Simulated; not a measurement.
Task: Cf20+, configuration [Xe] 4f14 5d10 (the NIST ground configuration). Calculated with a radial shooting solver on a logarithmic mesh with Libxc functionals: non-relativistic Kohn-Sham, LB94 model potential, spin-polarised, spherical densities, point nucleus; relativity is left out, which matters for an element this heavy. Some entries of the table are withheld. Estimate them.

orbital,occ.,eigenvalue (hartree),<r> (bohr)
1s,2,-4235.022,0.01541
2s,2,-758.1739,0.06434
2p,6,-735.9522,0.05419
3s,2,-207.5228,0.1593
3p,6,-196.4286,0.1508
3d,10,(1),0.1303
4s,2,-66.01960,0.3358
4p,6,-60.75449,0.3339
4d,10,-50.89393,0.3272
4f,14,-37.17683,0.3081
5s,2,-26.17436,0.6618
5p,6,-23.98277,0.6800
5d,10,-20.04214,(2)
6s,0,-14.06113,(3)
6p,0,-13.09692,1.208

Result: 
(1) 3d eigenvalue (hartree): -175.6150
(2) 5d <r> (bohr): 0.7214
(3) 6s <r> (bohr): 1.166

Run time: the calculation behind this took 0.29 s of wall time on one thread (processor not recorded).
